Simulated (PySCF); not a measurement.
PySCF job for SiHCl, SMILES [SiH]Cl (connectivity only; charge and spin as stated), neutral, multiplicity 1, CAM-B3LYP/def2-TZVPD. The structure is a stationary point at r2SCAN-D4/def2-TZVP. The isomer is the one that the SMILES or the coordinates give; other isomers of the formula were not compared.

```python
import numpy as np
from pyscf import gto, scf, dft, lo
from pyscf.data import radii
from pyscf.prop.polarizability import rks as pol

mol = gto.M(
    atom='''
    Si    0.11058164    1.09706801    0.00000000
    H    -1.40445669    1.30961890    0.00000000
    Cl   -0.00845213   -0.98050418    0.00000000
    ''',
    basis='def2-TZVPD',
    charge=0,
    spin=0,
    symmetry=True,
    max_memory=1600,
    verbose=4,
)
mf = dft.RKS(mol, xc='cam-b3lyp').density_fit(auxbasis='def2-universal-jkfit')
mf.grids.level = 3
mf.conv_tol = 1e-10
mf.max_cycle = 100
mf.kernel()
mf.analyze()

# [left out here: the lines that compute and print the populations, bond orders and multipoles]
```

Program output:

```
PySCF version 2.14.0

[INPUT] verbose = 4
[INPUT] num. atoms = 3
[INPUT] num. electrons = 32
[INPUT] charge = 0
[INPUT] spin (= nelec alpha-beta = 2S) = 0
[INPUT] symmetry True subgroup None
[INPUT] Mole.unit = angstrom
[INPUT] Symbol           X                Y                Z      unit          X                Y                Z       unit  Magmom
[INPUT]  1 Si     0.110581640000   1.097068010000   0.000000000000 AA    0.208969014005   2.073158078922   0.000000000000 Bohr   0.0
[INPUT]  2 H     -1.404456690000   1.309618900000   0.000000000000 AA   -2.654038497913   2.474821048554   0.000000000000 Bohr   0.0
[INPUT]  3 Cl    -0.008452130000  -0.980504180000   0.000000000000 AA   -0.015972210869  -1.852884364191   0.000000000000 Bohr   0.0

nuclear repulsion = 68.7182578820677
point group symmetry = Cs
symmetry origin: [ 3.54323649e-09 -1.18107879e-09  0.00000000e+00]
symmetry axis x: [ 1.00000000e+00 -6.22050683e-10  0.00000000e+00]
symmetry axis y: [6.22050683e-10 1.00000000e+00 0.00000000e+00]
symmetry axis z: [0. 0. 1.]
num. orbitals of irrep A' = 67
num. orbitals of irrep A" = 31
number of shells = 36
number of NR pGTOs = 152
number of NR cGTOs = 98
basis = def2-TZVPD
ecp = {}


[settings echo left out]
init E= -750.237495282465
HOMO (A') = -0.236813348602315  LUMO (A") = -0.104179416408281  gap/eV = 3.60915
cycle= 1 E= -750.296046414981  delta_E= -0.0586  |g|= 0.286  |ddm|= 1.18
HOMO (A') = -0.309424536390274  LUMO (A") = -0.0968928003138831  gap/eV = 5.78328
cycle= 2 E= -750.300088414511  delta_E= -0.00404  |g|=  0.3  |ddm|= 0.549
HOMO (A') = -0.306949871494737  LUMO (A") = -0.0736774490915417  gap/eV = 6.34767
cycle= 3 E= -750.322317347289  delta_E= -0.0222  |g|= 0.021  |ddm|= 0.251
HOMO (A') = -0.305182523506534  LUMO (A") = -0.069764582778153  gap/eV = 6.40605
cycle= 4 E= -750.322398983745  delta_E= -8.16e-05  |g|= 0.00533  |ddm|= 0.0273
HOMO (A') = -0.305878960938507  LUMO (A") = -0.0699687063498065  gap/eV = 6.41945
cycle= 5 E= -750.322409057233  delta_E= -1.01e-05  |g|= 0.00165  |ddm|= 0.00973
HOMO (A') = -0.305855606205373  LUMO (A") = -0.0699778262749824  gap/eV = 6.41856
cycle= 6 E= -750.322410172276  delta_E= -1.12e-06  |g|= 0.000363  |ddm|= 0.0033
HOMO (A') = -0.30587641478694  LUMO (A") = -0.070017533310323  gap/eV = 6.41805
cycle= 7 E= -750.322410249474  delta_E= -7.72e-08  |g|= 0.00011  |ddm|= 0.000718
HOMO (A') = -0.305868279207338  LUMO (A") = -0.0700108314698031  gap/eV = 6.41801
cycle= 8 E= -750.322410258891  delta_E= -9.42e-09  |g|= 2.48e-05  |ddm|= 0.000308
HOMO (A') = -0.30587082970909  LUMO (A") = -0.0700126564990997  gap/eV = 6.41803
cycle= 9 E= -750.322410259573  delta_E= -6.81e-10  |g|= 3.67e-06  |ddm|= 8.62e-05
HOMO (A') = -0.305870450106806  LUMO (A") = -0.0700124601527623  gap/eV = 6.41802
cycle= 10 E= -750.322410259586  delta_E= -1.34e-11  |g|= 8.82e-07  |ddm|= 9.28e-06
HOMO (A') = -0.305870435204813  LUMO (A") = -0.0700124304176404  gap/eV = 6.41802
Extra cycle  E= -750.322410259587  delta_E= -1.36e-12  |g|= 4.64e-07  |ddm|= 2.14e-06
converged SCF energy = -750.322410259587
**** SCF Summaries ****
Total Energy =                        -750.322410259587286
Nuclear Repulsion Energy =              68.718257882067732
One-electron Energy =                -1173.992478165866487
Two-electron Energy =                  354.951810024211397
Two-electron Coulomb Energy =          404.469588786337795
DFT Exchange-Correlation Energy =      -49.517778762126390
HOMO-LUMO gap [eV] =                     6.418023214170766
Wave-function symmetry = A'
occupancy for each irrep:     A'   A"
                              13    3
**** MO energy ****
MO #1 (A' #1), energy= -101.595292859354 occ= 2
MO #2 (A' #2), energy= -66.2432352031661 occ= 2
MO #3 (A' #3), energy= -9.52991067637797 occ= 2
MO #4 (A' #4), energy= -7.28892465094961 occ= 2
MO #5 (A" #1), energy= -7.28669509837814 occ= 2
MO #6 (A' #5), energy= -7.28407216213886 occ= 2
MO #7 (A' #6), energy= -5.39930193449881 occ= 2
MO #8 (A" #2), energy= -3.76177683221176 occ= 2
MO #9 (A' #7), energy= -3.75696526267217 occ= 2
MO #10 (A' #8), energy= -3.75173299464114 occ= 2
MO #11 (A' #9), energy= -0.913186063896077 occ= 2
MO #12 (A' #10), energy= -0.583237267105837 occ= 2
MO #13 (A' #11), energy= -0.447145714777694 occ= 2
MO #14 (A" #3), energy= -0.414491503295007 occ= 2
MO #15 (A' #12), energy= -0.405330729325588 occ= 2
MO #16 (A' #13), energy= -0.305870435204813 occ= 2
MO #17 (A" #4), energy= -0.0700124304176404 occ= 0
MO #18 (A' #14), energy= 0.020727603370128 occ= 0
MO #19 (A' #15), energy= 0.0346852709014586 occ= 0
MO #20 (A' #16), energy= 0.061993615041639 occ= 0
MO #21 (A' #17), energy= 0.0682910008737259 occ= 0
MO #22 (A" #5), energy= 0.0684482180150994 occ= 0
MO #23 (A' #18), energy= 0.083708940604745 occ= 0
MO #24 (A" #6), energy= 0.101723756696979 occ= 0
MO #25 (A' #19), energy= 0.126480217560967 occ= 0
MO #26 (A" #7), energy= 0.137195073029862 occ= 0
MO #27 (A' #20), energy= 0.147421265202565 occ= 0
MO #28 (A' #21), energy= 0.177121365982975 occ= 0
MO #29 (A' #22), energy= 0.189709652404414 occ= 0
MO #30 (A' #23), energy= 0.203771538712037 occ= 0
MO #31 (A' #24), energy= 0.231930493883759 occ= 0
MO #32 (A' #25), energy= 0.241658480029907 occ= 0
MO #33 (A" #8), energy= 0.244132988231689 occ= 0
MO #34 (A" #9), energy= 0.254631850702024 occ= 0
MO #35 (A' #26), energy= 0.263159210224057 occ= 0
MO #36 (A" #10), energy= 0.271897898786694 occ= 0
MO #37 (A" #11), energy= 0.283005092062804 occ= 0
MO #38 (A' #27), energy= 0.349571382644658 occ= 0
MO #39 (A' #28), energy= 0.359133316331981 occ= 0
MO #40 (A" #12), energy= 0.381073884949472 occ= 0
MO #41 (A' #29), energy= 0.385876097188955 occ= 0
MO #42 (A" #13), energy= 0.420391845256482 occ= 0
MO #43 (A' #30), energy= 0.433431904197123 occ= 0
MO #44 (A' #31), energy= 0.445362812077139 occ= 0
MO #45 (A' #32), energy= 0.486009751716704 occ= 0
MO #46 (A' #33), energy= 0.536761157326463 occ= 0
MO #47 (A" #14), energy= 0.588181065281139 occ= 0
MO #48 (A' #34), energy= 0.601975979196192 occ= 0
MO #49 (A' #35), energy= 0.624868745002848 occ= 0
MO #50 (A" #15), energy= 0.655361613434864 occ= 0
MO #51 (A' #36), energy= 0.664542504430266 occ= 0
MO #52 (A" #16), energy= 0.676522305810999 occ= 0
MO #53 (A' #37), energy= 0.692017212446945 occ= 0
MO #54 (A' #38), energy= 0.723115437929476 occ= 0
MO #55 (A' #39), energy= 0.795480492469494 occ= 0
MO #56 (A' #40), energy= 1.05534948002096 occ= 0
MO #57 (A" #17), energy= 1.05617294219032 occ= 0
MO #58 (A" #18), energy= 1.07238013239308 occ= 0
MO #59 (A' #41), energy= 1.07401598877464 occ= 0
MO #60 (A" #19), energy= 1.08640661024256 occ= 0
MO #61 (A' #42), energy= 1.12016490924375 occ= 0
MO #62 (A" #20), energy= 1.12310700345659 occ= 0
MO #63 (A' #43), energy= 1.12483252672833 occ= 0
MO #64 (A' #44), energy= 1.18914347534714 occ= 0
MO #65 (A' #45), energy= 1.22315587560842 occ= 0
MO #66 (A" #21), energy= 1.24870310118574 occ= 0
MO #67 (A' #46), energy= 1.31161606936181 occ= 0
MO #68 (A" #22), energy= 1.35404354216729 occ= 0
MO #69 (A' #47), energy= 1.36004927484852 occ= 0
MO #70 (A' #48), energy= 1.51996024135005 occ= 0
MO #71 (A' #49), energy= 1.80508325716754 occ= 0
MO #72 (A' #50), energy= 1.91378601890555 occ= 0
MO #73 (A" #23), energy= 1.92999864425868 occ= 0
MO #74 (A" #24), energy= 1.98379286284375 occ= 0
MO #75 (A' #51), energy= 1.99090525195864 occ= 0
MO #76 (A" #25), energy= 2.01571860941821 occ= 0
MO #77 (A' #52), energy= 2.03021790237198 occ= 0
MO #78 (A' #53), energy= 2.07456583567665 occ= 0
MO #79 (A' #54), energy= 2.15488970085709 occ= 0
MO #80 (A" #26), energy= 2.15612553753226 occ= 0
MO #81 (A" #27), energy= 2.20946305867026 occ= 0
MO #82 (A' #55), energy= 2.24985384004063 occ= 0
MO #83 (A" #28), energy= 2.3747856240424 occ= 0
MO #84 (A' #56), energy= 2.38826204820154 occ= 0
MO #85 (A' #57), energy= 2.44063773570096 occ= 0
MO #86 (A' #58), energy= 2.49077282430664 occ= 0
MO #87 (A" #29), energy= 2.50011911832394 occ= 0
MO #88 (A' #59), energy= 2.57228619475639 occ= 0
MO #89 (A' #60), energy= 2.84422606868906 occ= 0
MO #90 (A' #61), energy= 2.9216595914419 occ= 0
MO #91 (A" #30), energy= 6.05834439239388 occ= 0
MO #92 (A' #62), energy= 6.23820096743982 occ= 0
MO #93 (A' #63), energy= 6.34074248664983 occ= 0
MO #94 (A' #64), energy= 10.0252916314032 occ= 0
MO #95 (A" #31), energy= 10.8316073997962 occ= 0
MO #96 (A' #65), energy= 10.8482710271165 occ= 0
MO #97 (A' #66), energy= 11.2140378604164 occ= 0
MO #98 (A' #67), energy= 25.1327230024216 occ= 0
 ** Mulliken pop on meta-lowdin orthogonal AOs  **
 ** Mulliken pop  **
pop of  0 Si 1s           1.99999
pop of  0 Si 2s           1.99965
pop of  0 Si 3s           1.70407
pop of  0 Si 4s           0.00907
pop of  0 Si 5s           0.00022
pop of  0 Si 6s           0.00019
pop of  0 Si 2px          1.99986
pop of  0 Si 2py          1.99983
pop of  0 Si 2pz          1.99977
pop of  0 Si 3px          1.07963
pop of  0 Si 3py          0.60652
pop of  0 Si 3pz          0.15872
pop of  0 Si 4px          0.00585
pop of  0 Si 4py          0.00877
pop of  0 Si 4pz          0.00084
pop of  0 Si 5px          0.00055
pop of  0 Si 5py          0.00064
pop of  0 Si 5pz          0.00007
pop of  0 Si 6px          0.00010
pop of  0 Si 6py          0.00005
pop of  0 Si 6pz          0.00001
pop of  0 Si 3dxy         0.00788
pop of  0 Si 3dyz         0.00882
pop of  0 Si 3dz^2        0.01117
pop of  0 Si 3dxz         0.00011
pop of  0 Si 3dx2-y2      0.01319
pop of  0 Si 4dxy         0.00033
pop of  0 Si 4dyz         0.00014
pop of  0 Si 4dz^2        0.00010
pop of  0 Si 4dxz         0.00000
pop of  0 Si 4dx2-y2      0.00156
pop of  0 Si 5dxy         0.00041
pop of  0 Si 5dyz         0.00002
pop of  0 Si 5dz^2        0.00014
pop of  0 Si 5dxz         0.00000
pop of  0 Si 5dx2-y2      0.00092
pop of  0 Si 4f-3         0.00075
pop of  0 Si 4f-2         0.00001
pop of  0 Si 4f-1         0.00021
pop of  0 Si 4f+0         0.00026
pop of  0 Si 4f+1         0.00024
pop of  0 Si 4f+2         0.00045
pop of  0 Si 4f+3         0.00047
pop of  1 H 1s            1.10244
pop of  1 H 2s            0.00302
pop of  1 H 3s            0.00104
pop of  1 H 2px           0.00299
pop of  1 H 2py           0.00062
pop of  1 H 2pz           0.00001
pop of  1 H 3px           0.00151
pop of  1 H 3py           0.00070
pop of  1 H 3pz           0.00006
pop of  2 Cl 1s           1.99999
pop of  2 Cl 2s           1.99969
pop of  2 Cl 3s           1.86046
pop of  2 Cl 4s           0.00264
pop of  2 Cl 5s           0.00139
pop of  2 Cl 6s           0.00051
pop of  2 Cl 2px          1.99992
pop of  2 Cl 2py          1.99990
pop of  2 Cl 2pz          1.99991
pop of  2 Cl 3px          1.96337
pop of  2 Cl 3py          1.58223
pop of  2 Cl 3pz          1.82479
pop of  2 Cl 4px          0.00227
pop of  2 Cl 4py          0.00234
pop of  2 Cl 4pz          0.00003
pop of  2 Cl 5px          0.00026
pop of  2 Cl 5py          0.00053
pop of  2 Cl 5pz          0.00015
pop of  2 Cl 6px          0.00047
pop of  2 Cl 6py          0.00022
pop of  2 Cl 6pz          0.00037
pop of  2 Cl 7px          0.00007
pop of  2 Cl 7py          0.00015
pop of  2 Cl 7pz          0.00005
pop of  2 Cl 3dxy         0.00377
pop of  2 Cl 3dyz         0.00471
pop of  2 Cl 3dz^2        0.00280
pop of  2 Cl 3dxz         0.00001
pop of  2 Cl 3dx2-y2      0.00935
pop of  2 Cl 4dxy         0.00021
pop of  2 Cl 4dyz         0.00034
pop of  2 Cl 4dz^2        0.00037
pop of  2 Cl 4dxz         0.00000
pop of  2 Cl 4dx2-y2      0.00051
pop of  2 Cl 5dxy         0.00024
pop of  2 Cl 5dyz         0.00003
pop of  2 Cl 5dz^2        0.00019
pop of  2 Cl 5dxz         0.00000
pop of  2 Cl 5dx2-y2      0.00015
pop of  2 Cl 4f-3         0.00068
pop of  2 Cl 4f-2         0.00000
pop of  2 Cl 4f-1         0.00031
pop of  2 Cl 4f+0         0.00009
pop of  2 Cl 4f+1         0.00001
pop of  2 Cl 4f+2         0.00023
pop of  2 Cl 4f+3         0.00032
 [note: PySCF takes these on meta-Lowdin orbitals]
 ** Mulliken atomic charges  **
charge of    0Si =      0.37841
charge of    1H =     -0.11238
charge of    2Cl =     -0.26603
Dipole moment(X, Y, Z, Debye): -0.18040,  1.10086,  0.00000
Mulliken charges [ 0.2602 -0.0473 -0.2129] spin [0. 0. 0.]
lowdin charges [ 0.2382 -0.2252 -0.013 ] spin [0. 0. 0.]
meta_lowdin charges [ 0.3784 -0.1124 -0.266 ] spin [0. 0. 0.]
IAO charges [ 0.437  -0.1433 -0.2937] spin [0. 0. 0.]
bond order Si1-H2: Mayer 0.956, Wiberg (Lowdin) 1.198
bond order Si1-Cl3: Mayer 1.177, Wiberg (Lowdin) 2.479
bond order H2-Cl3: Mayer 0.011, Wiberg (Lowdin) 0.287
dipole / D [-0.1804  1.1009  0.    ] traceless quadrupole (Buckingham) / D A [[-3.1139 -1.248   0.    ]
 [-1.248  -0.269   0.    ]
 [ 0.      0.      3.3829]]
ESP charges [ 0.1276 -0.0124 -0.1152]
Isotropic polarizability 46.4732458106
Polarizability anisotropy 16.3110138517
```

Self-consistency was reached.
